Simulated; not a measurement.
Problem. Neutral seaborgium: order these configurations by energy. Method: scalar-relativistic Kohn-Sham, BLYP, spin-polarised, spherical densities, finite nucleus; Fermi nuclear charge, rms radius of each element as measured or else 0.836 A^(1/3) + 0.57 fm; computed with a radial shooting solver on a logarithmic mesh with Libxc functionals. Open shells are filled with parallel spins first. [Rn] 5f14 6d3 7s2 7p1; [Rn] 5f14 6d4 7s1 7p1; [Rn] 5f14 6d4 7s2; [Rn] 5f14 6d5 7s1.

Solution. From the lowest, in eV above it: [Rn] 5f14 6d4 7s2 0.000; [Rn] 5f14 6d5 7s1 1.542; [Rn] 5f14 6d3 7s2 7p1 3.514; [Rn] 5f14 6d4 7s1 7p1 4.528.

Timing: 4 timed runs behind this took 0.4 to 5 s of wall time each, on one thread (processor not recorded).
